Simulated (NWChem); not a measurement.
Species: Al2H4O4Br2; SMILES of its parts [Br][Al]([OH])[OH].[OH][Al]([Br])[OH]

```xyz
12

Al     1.6890    -0.0574     0.1455
Al    -1.6879     0.0535    -0.1590
Br     0.0551     1.7633    -0.0049
O      2.2901    -0.1132     1.7315
H      3.2231    -0.0326     1.9368
O      2.7327    -0.0622    -1.1895
H      2.5185    -0.0111    -2.1209
Br    -0.0536    -1.7639    -0.0099
O     -2.7310     0.0747     1.1759
H     -2.5178     0.0460     2.1083
O     -2.2906     0.0851    -1.7452
H     -3.2285     0.0852    -1.9439
```
Atoms are numbered in this order, from 1.

Results from NWChem. Pople sets run with spherical d functions. Coordinates come from a PBE0/def2-SVP optimisation. No frequency run checked for a minimum. GIAO values for the isolated, static molecule; σ is the absolute isotropic shielding, δ = σ(reference) − σ with the isolated reference molecule computed at the same levels (1H: tetramethylsilane, 17O: water). Spin-orbit effects, on the heavy nuclei and on their neighbours, are missing.

For level LDA (Slater exchange, VWN5)/pcSseg-1:

```
Property      Value
-----------  ------
σ Br3 (ppm)  2370.1
δ O4 (ppm)     44.4
δ H5 (ppm)     1.75
δ H7 (ppm)     2.19
δ H10 (ppm)    2.19
δ O11 (ppm)    44.3
δ H12 (ppm)    1.75
```

**Question.** How do the values read with level Hartree-Fock/6-31G* instead?

**Answer.** 
* **σ Br3 (ppm)**: 2748.6
* **δ O4 (ppm)**: 4.5
* **δ H5 (ppm)**: 1.50
* **δ H7 (ppm)**: 1.56
* **δ H10 (ppm)**: 1.56
* **δ O11 (ppm)**: 4.4
* **δ H12 (ppm)**: 1.50
